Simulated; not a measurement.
Results of a calculation; reference values are marked as such.
All-electron atom: Tc IV in [Kr] 4d4. Level of theory: scalar-relativistic Kohn-Sham, HCTH/407, spin-polarised, spherical densities, finite nucleus; open shells are filled with parallel spins first (spin-orbit coupling, left out, can overturn this in heavy ions); Fermi nuclear charge, rms radius 4.4112 fm (a radial shooting solver on a logarithmic mesh with Libxc functionals).

Local quantities along the radius. ELF = 1/(1 + alpha^2) is the electron localisation function; alpha = (tau - tau_W)/tau_unif compares the Pauli kinetic energy density with that of the uniform gas (summed over spins); 4 pi r^2 rho is in e/bohr; s = |grad rho|/(2 (3 pi^2)^(1/3) rho^(4/3)) is the reduced gradient; -r V(r) is the screened charge that the Kohn-Sham potential of spin up presents (atomic units). tau is taken from the large components.

r (bohr),ELF,alpha,4 pi r^2 rho,s,-r V(r)
0.001999,1.000,0.02221,3.082,0.5595,42.60
0.002603,0.999,0.02320,4.831,0.5252,42.48
0.003417,0.999,0.02505,7.550,0.5023,42.31
0.004449,0.999,0.02798,11.41,0.4908,42.11
0.005839,0.999,0.03283,16.96,0.4894,41.83
0.007604,0.998,0.04052,24.07,0.4981,41.48
0.009981,0.997,0.05405,32.93,0.5188,41.02
0.013,0.994,0.07797,42.06,0.5520,40.45
0.01706,0.984,0.1270,50.12,0.6020,39.70
0.02221,0.950,0.2304,54.27,0.6649,38.80
0.02916,0.814,0.4773,53.25,0.7271,37.65
0.03796,0.515,0.9711,48.79,0.7207,36.27
0.04943,0.315,1.474,46.36,0.5519,34.65
0.06489,0.401,1.222,51.77,0.3282,32.72
0.08449,0.656,0.7249,62.72,0.2972,30.54
0.1109,0.769,0.5479,67.64,0.4113,27.99
0.1444,0.629,0.7672,57.96,0.5490,25.24
0.1895,0.313,1.482,44.56,0.4866,22.16
0.2468,0.402,1.220,45.41,0.2279,19.11
0.324,0.719,0.6249,52.39,0.2807,15.96
0.4218,0.763,0.5571,43.40,0.5097,13.13
0.5537,0.437,1.136,22.84,0.7868,10.54
0.721,0.195,2.031,12.82,0.5154,8.395
0.9464,0.645,0.7413,12.79,0.3144,6.808
1.232,0.783,0.5270,10.65,0.5702,5.505
1.605,0.621,0.7817,5.529,0.9715,4.577
2.106,0.289,1.569,1.793,1.666,3.947
2.743,0.066,3.749,0.3879,3.238,3.371
3.6,0.007,11.93,0.04784,7.181,3.440
4.687,0.000,57.73,0.003305,21.03,3.470

On this mesh the ELF has minima near r = 0.049, 0.22, 0.72 bohr, which separate the shells, and maxima near 0.11 (0.77), 0.37 (0.77), 1.2 (0.78).

The calculation behind this needed 0.25 s on one thread of Arm Neoverse V2. The host was shared with other jobs.
